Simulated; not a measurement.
A set of 12 reactions (redistribution), with CCSD(T)/CBS values in kJ/mol:

```json
{"reaction": "`[NH]=[Nb]([F])([F])[Cl]` + `C[S][AlH][Cl]` → `[NH]=[Nb]([F])([Cl])[Cl]` + `C[S][AlH][F]`", "ΔE": "-19.9"}
{"reaction": "`N[AsH]CO` + `C[B]([GaH2])[TeH]` → `N[AsH][TeH]` + `C[B]([GaH2])CO`", "ΔE": "-25.2"}
{"reaction": "`C[C](=S)[ZnH]` + `CB(C)[SiH3]` → `C[B](C)[ZnH]` + `CC([SiH3])=S`", "ΔE": "20.4"}
{"reaction": "`[OH][GeH]([Cl])[GeH3]` + `NBBr` → `[OH][GeH2][GeH3]` + `NB(Cl)Br`", "ΔE": "16.0"}
{"reaction": "`N[SiH](O)[GaH2]` + `[SiH3]BS[SiH3]` → `[SiH3]B[S][GaH2]` + `N[SiH](O)[SiH3]`", "ΔE": "-37.3"}
{"reaction": "`C=N[SiH](O)[SiH3]` + `[BH2][GeH2][Br]` → `[BH2][GeH2][SiH3]` + `C=N[SiH](O)Br`", "ΔE": "-57.7"}
{"reaction": "`C[NH][AlH][SiH3]` + `[CH3][GeH2][GeH3]` → `[SiH3][AlH][GeH3]` + `C[NH][GeH2][CH3]`", "ΔE": "100.8"}
{"reaction": "`C[NH][AlH][SiH3]` + `NC1O[SiH2]O1` → `C[NH][AlH][NH2]` + `[SiH3]C1O[SiH2]O1`", "ΔE": "-72.8"}
{"reaction": "`C[SiH2][SiH2]N` + `F[CH2][SnH2][SiH3]` → `N[SiH2][SiH2][SiH3]` + `[CH3][SnH2][CH2]F`", "ΔE": "29.5"}
{"reaction": "`O[SiH](F)CF` + `[SH][Ge][Cl]` → `O[SiH](Cl)CF` + `[F][Ge][SH]`", "ΔE": "56.3"}
{"reaction": "`C[NH][AlH][SiH3]` + `FC([SiH3])B[SiH3]` → `F[CH]([SiH3])[AlH][SiH3]` + `CNB[SiH3]`", "ΔE": "-29.6"}
{"reaction": "`C[SiH2][SiH2]N` + `O=C([SiH3])OCO` → `C[SiH2]C(=O)[SiH3]` + `N[SiH2]OCO`", "ΔE": "-49.4"}
```

Calculated with an electronic-structure code (gas phase, PBE0-D4/def2-TZVP geometries, no zero-point term in ΔE). CCSD(T)/CBS is the MP2 limit (def2-TZVPP, def2-QZVPP) plus CCSD(T) − MP2 in def2-TZVPP, frozen cores. This one scheme is used for every species. Functionals use def2-TZVPP. B3LYP here is the variant with VWN-RPA as its local correlation; programs differ in this. def2 core potentials past Kr. For As, Br, Ga, Ge, Nb, Sn, Te outer-core shells are correlated without core-valence functions, which leaves a few kJ/mol of doubt a bond. Scalar relativity is left out up to krypton. Each species was taken in one conformer, which may not be the lowest. Close contacts that the SMILES don't draw, and that count in the energies: O···Ga 2.33 Å in `C[B]([GaH2])CO`; H···Ga 1.98 Å in `[SiH3]B[S][GaH2]`.

Question: Give the mean, mean absolute and largest difference (level minus CCSD(T)/CBS, kJ/mol) for: PBE-D4, PBE0-D4, ωB97X-V, B2PLYP, PBE, r2SCAN, PBE0, B3LYP, MP2/def2-TZVPP, CCSD(T)/def2-TZVPP, HF/def2-QZVPP, MP2/def2-QZVPP, MP2/CBS(def2), CCSD/CBS(def2). (Estimate.)

Answer: Computed: 
```csv
level,mean,mean absolute,largest
PBE-D4,4.6,8.2,26.0
PBE0-D4,4.1,7.0,21.5
ωB97X-V,3.0,5.9,14.2
B2PLYP,1.4,3.2,7.1
PBE,5.1,8.0,26.9
r2SCAN,3.4,6.8,16.7
PBE0,4.4,6.9,22.7
B3LYP,2.4,6.1,-13.8
MP2/def2-TZVPP,-0.4,3.0,-9.3
CCSD(T)/def2-TZVPP,1.5,2.3,5.7
HF/def2-QZVPP,2.6,9.4,20.9
MP2/def2-QZVPP,-1.4,3.9,-10.9
MP2/CBS(def2),-1.9,4.2,-10.8
CCSD/CBS(def2),0.0,1.9,4.3
```

The largest T1 diagnostic in the set is 0.020, for `[NH]=[Nb]([F])([F])[Cl]` (customary mark 0.02).

CCSD(T)/CBS is a level of theory with its own doubt, and the functionals carry their triple-zeta basis error, so these figures describe this set and don't rank the functionals.

Wall times of runs on species here (4 to 13 atoms): PBE-D4/def2-TZVPP single point (45 runs), 0.8 to 12 s each on 2 to 4 threads, plus one NVIDIA H100 GPU for one of the runs; PBE0-D4/def2-TZVPP single point (45 runs), 0.95 to 13 s each on 2 to 4 threads, plus one NVIDIA H100 GPU for one of the runs; MP2/def2-QZVPP single point (41 runs), 3.7 to 69 s each on 2 to 4 threads, plus one NVIDIA H100 GPU for one of the runs; PBE0-D4/def2-TZVP relaxation (45 runs), 8 s to 2.7 min each on 2 to 4 threads, plus one NVIDIA H100 GPU for one of the runs; CCSD(T)/def2-TZVPP single point (43 runs), 1.7 s to 9.9 min each on 2 to 4 threads, plus one NVIDIA H100 GPU for 2 of the runs; PBE0-D4/def2-TZVP vibrational analysis (36 runs), 18 s to 7.1 min each on 2 to 4 threads, plus one NVIDIA H100 GPU for one of the runs. They ran on various AMD EPYC, Arm Neoverse and Intel Xeon processors (where recorded). Some hosts and some GPUs were shared, so the times are rough. The program was a development build.
